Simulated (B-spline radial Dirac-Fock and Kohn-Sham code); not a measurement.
**The Lβ1 (L2-M4) line from Fr to Lr**

The computed values come from an atomic code on a B-spline grid: multi-electron Dirac-Fock with separately optimised hole states, Breit and Lamb-shift corrections added in first order. Free neutral atoms. Electron correlation is not included.

The screening constant σ is defined by E = 0.1389·Ry·(Z − σ)², the hydrogen-like form of Moseley's law.

```
  Z  element  computed (eV)  tabulated (eV)      √E      σ
 87       Fr        14768.7         14770.0  121.53  -1.40
 88       Ra        15233.5         15236.0  123.42  -1.79
 89       Ac              ?               ?       ?      ?
 90       Th        16199.6         16202.0  127.28  -2.59
 91       Pa        16702.7         16708.0  129.24  -3.02
 92        U        17218.6         17222.0  131.22  -3.46
 93       Np        17748.4         17751.0  133.22  -3.91
 94       Pu        18292.6         18296.0  135.25  -4.39
 95       Am        18851.4         18856.0  137.30  -4.88
 96       Cm        19425.1         19427.0  139.37  -5.39
 97       Bk        20015.4         20018.0  141.48  -5.92
 98       Cf        20621.8         20624.0  143.60  -6.46
 99       Es        21245.3         21248.0  145.76  -7.03
100       Fm        21886.6         21889.0  147.94  -7.62
101       Md        22546.5         22549.0  150.15  -8.23
102       No        23225.7         23227.0  152.40  -8.86
103       Lr        23924.5         23927.0  154.68  -9.52
```

Q: Estimate the missing row, Ac.

A: Computed 15710.4 eV, tabulated 15711.0 eV, √E = 125.34, σ = -2.18.

Tabulated energies: xraylib 4.2 line table, elements in their standard states.
